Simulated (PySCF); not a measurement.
Positional isomers: styrene trifluoromethyl. Isolated molecules, 0 K electronic values unless said otherwise. One relaxed conformer stands for each flexible species; it need not be the lowest. Strings in code marks are SMILES.

Calculation: PBE0-D3(BJ)/def2-TZVP // PBE0-D3(BJ)/def2-SVP in PySCF. Delta-SCF ions had no search for a lower state. Excitations are Tamm–Dancoff values on a coarser integration grid. The basis has no diffuse functions, so Rydberg states are missing or too high.

```tsv
species	brightest of the four lowest singlets (TDA) (eV)	LUMO (eV)	vertical ionisation energy (Delta-SCF) (eV)	T1 excitation (TDA) (eV)	HOMO (eV)
`C=Cc1ccc(C(F)(F)F)cc1` (C–C–C–C torsion 179°)	5.21	-1.67	…	3.08	-7.04
`C=Cc1cccc(C(F)(F)F)c1` (C–C–C–C torsion 180°)	5.28	-1.53	8.66	3.12	…
`C=Cc1ccccc1C(F)(F)F` (C–C–C–C torsion 27°)	5.31	…	8.71	3.24	-7.03
`c1cc(/C=C/C(F)(F)F)ccc1` (C–C–C–C torsion 180°)	…	-1.73	8.75	3.11	-7.10
`FC(F)(F)/C=C\c1ccccc1` (C–C–C–C torsion 152°)	…	-1.62	8.77	…	-7.11
```

What belongs in the gaps?


- `C=Cc1ccc(C(F)(F)F)cc1` (C–C–C–C torsion 179°), vertical ionisation energy (Delta-SCF) (eV): 8.70
- `C=Cc1cccc(C(F)(F)F)c1` (C–C–C–C torsion 180°), HOMO (eV): -6.98
- `C=Cc1ccccc1C(F)(F)F` (C–C–C–C torsion 27°), LUMO (eV): -1.47
- `c1cc(/C=C/C(F)(F)F)ccc1` (C–C–C–C torsion 180°), brightest of the four lowest singlets (TDA) (eV): 5.19
- `FC(F)(F)/C=C\c1ccccc1` (C–C–C–C torsion 152°), brightest of the four lowest singlets (TDA) (eV): 5.20
- `FC(F)(F)/C=C\c1ccccc1` (C–C–C–C torsion 152°), T1 excitation (TDA) (eV): 3.22
